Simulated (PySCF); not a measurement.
**Electron correlation in At⁷³⁺ (astatine, charge +73)**

Starting occupation: [Ne] 3s2. All numbers are calculated (PySCF 2.14, X2C-1e with screened-nucleus spin-orbit coupling, Gaussian nucleus, in an uncontracted even-tempered set (17 s from 9.7 bohr⁻², ratio 2.6; 14 p from 13 bohr⁻², ratio 2.6; 6 d from 13 bohr⁻², ratio 2.8; 4 f from 170 bohr⁻², ratio 2.8)). Frozen: 1s2; 10 electrons correlated; the 46 highest virtual spinors left out.

MP2 pair energies summed by pair of shells (mhartree):

```json
{"pair": "3s1/2-3s1/2", "energy": "-119.25", "share (%)": "22.9"}
{"pair": "2p1/2-2p3/2", "energy": "-108.09", "share (%)": "20.7"}
{"pair": "2p3/2-2p3/2", "energy": "-101.06", "share (%)": "19.4"}
{"pair": "2p3/2-3s1/2", "energy": "-51.25", "share (%)": "9.8"}
{"pair": "2p3/2-2s1/2", "energy": "-45.81", "share (%)": "8.8"}
{"pair": "2p1/2-2p1/2", "energy": "-26.09", "share (%)": "5.0"}
{"pair": "2p1/2-2s1/2", "energy": "-25.90", "share (%)": "5.0"}
{"pair": "2p1/2-3s1/2", "energy": "-20.87", "share (%)": "4.0"}
{"pair": "2s1/2-2s1/2", "energy": "-12.70", "share (%)": "2.4"}
{"pair": "2s1/2-3s1/2", "energy": "-10.50", "share (%)": "2.0"}
```

Total MP2 correlation energy: -521.51 mhartree.

The virtual space was cut to 56 spinors, which keep -456.35 of the -521.51 mhartree of MP2 correlation.

```csv
level,correlation energy (mhartree)
CCSD,-490.91
(T),-0.55
CCSD(T),-491.46
```

Diagnostics: T1 = 6.6e-05, largest double amplitude 0.077.

Cost of the coupled-cluster step: of the order of 29 core-seconds, for 10 occupied and 56 virtual spinors.

Iterations:

```
Init t2, MP2 energy = -0.456353668987009
CCSD nocc = 10, nmo = 66
Init t2, MP2 energy = -0.456353668987009
Init E_corr(GCCSD) = -0.456353668987009
cycle = 1  E_corr(GCCSD) = -0.479207602509262  dE = -0.0228539335  norm(t1,t2) = 0.0170643
cycle = 2  E_corr(GCCSD) = -0.486541884812051  dE = -0.0073342823  norm(t1,t2) = 0.00644442
cycle = 3  E_corr(GCCSD) = -0.49092119340046  dE = -0.00437930859  norm(t1,t2) = 0.00246961
cycle = 4  E_corr(GCCSD) = -0.490909731379064  dE = 1.14620214e-05  norm(t1,t2) = 1.09568e-05
cycle = 5  E_corr(GCCSD) = -0.490910124095951  dE = -3.92716886e-07  norm(t1,t2) = 2.56379e-07
cycle = 6  E_corr(GCCSD) = -0.490910098916794  dE = 2.51791564e-08  norm(t1,t2) = 2.35314e-08
cycle = 7  E_corr(GCCSD) = -0.490910091712623  dE = 7.20417143e-09  norm(t1,t2) = 1.04629e-08
GCCSD converged
E(GCCSD) = -15848.15471166671  E_corr = -0.4909100917126229
```

The coupled-cluster values are those of the cut space; adding the MP2 remainder, -65.16 mhartree, estimates the full space.

At this charge the one-electron X2C treatment keeps the bare 1/r₁₂, with no two-electron picture change or Breit term. The effect here is smaller than on the frozen 1s shell.
